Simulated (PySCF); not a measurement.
## Spinor energies of Np(83+) (neptunium, charge +83)

Start: [Ne]. Calculated with PySCF 2.14 in an uncontracted even-tempered set (16 s from 80 bohr⁻², ratio 2.4; 14 p from 100 bohr⁻², ratio 2.4; 5 d from 360 bohr⁻², ratio 2.6; 4 f from 530 bohr⁻², ratio 2.6): generalised Hartree-Fock with the X2C-1e Hamiltonian and a Gaussian nucleus; one run each with spin-orbit coupling (SO) switched off, then screened by Boettger's factors.

```csv
spinor shell,electrons,"ε, spin-free (eV)","ε, screened SO (eV)",weight of nominal j (screened SO),"rms radius, screened SO (bohr)"
1s1/2,2,-128166.4,-128103.9,1.000,0.0150
2s1/2,2,-30781.2,-30765.4,1.000,0.0599
2p1/2,2,-26982.5,-30069.6,1.000,0.0501
```

(1) Where does 2p3/2 lie, and what is the 2p spin-orbit splitting (screened SO)?

| quantity | spin-free | screened SO |
| --- | --- | --- |
| E (hartree) | -18550.53498 | -18621.29695 |
| M_J | 0 | 0 |
| ⟨J²⟩ | 0.000 | 0.000 |
| ⟨L²⟩ | 0.000 | 0.101 |
| ⟨S²⟩ | 0.000 | 0.101 |

Breit and QED terms are absent; they matter most for the inner s and p1/2 levels.

Densities and radii are taken from the X2C orbitals without a picture-change correction, which distorts them close to the nucleus.

Without spin-orbit coupling the j labels of p, d and f shells carry no meaning; the spin-free column gives the mean over the occupied spinors of each nl shell.

Answers

(1) At -25904.3 eV, 4165.3 eV above 2p1/2.
